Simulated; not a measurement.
Cn, configuration [Rn] 5f14 6d10 7d2 (a chosen configuration; the ground configuration is not known). Method: scalar-relativistic Kohn-Sham, exchange-only PBE, spin-unpolarised, spherical densities, finite nucleus; Fermi nuclear charge, rms radius 6.07 fm (estimated from 0.836 A^(1/3) + 0.57 fm); computed with a radial shooting solver on a logarithmic mesh with Libxc functionals. Some entries of the table are withheld. Estimate them.

orbital  occ.  eigenvalue (eV)  <r> (bohr)  r(max) (bohr)
1s          2        -192158.8         (1)       0.005271
2s          2        -39119.79     0.04119        0.03430
2p          6        -29398.34     0.04156        0.03185
3s          2        -10484.27         (2)        0.09934
3p          6        -7890.882      0.1173         0.1079
3d         10        -6314.551      0.1083        0.08950
4s          2        -2994.516      0.2295         0.2203
4p          6        -2155.475      0.2577         0.2467
4d         10        -1555.830      0.2663            (3)
4f         14        -999.0307      0.2527         0.2103
5s          2        -778.7347      0.4531         0.4391
5p          6        -499.6881      0.5246         0.5033
5d         10        -281.6358      0.5921            (4)
6s          2              (5)      0.9275         0.8715
5f         14         -82.3722      0.7096         0.6126
6p          6         -71.1174       1.165          1.061
6d         10         -17.5627       1.679          1.384
7d          2          -0.8065       7.573          6.089

Answer. 
(1) 1s <r> (bohr): 0.009809
(2) 3s <r> (bohr): 0.1076
(3) 4d r(max) (bohr): 0.2496
(4) 5d r(max) (bohr): 0.5537
(5) 6s eigenvalue (eV): -145.5425

Cost: the run behind this took 0.19 s on one thread (processor not recorded).
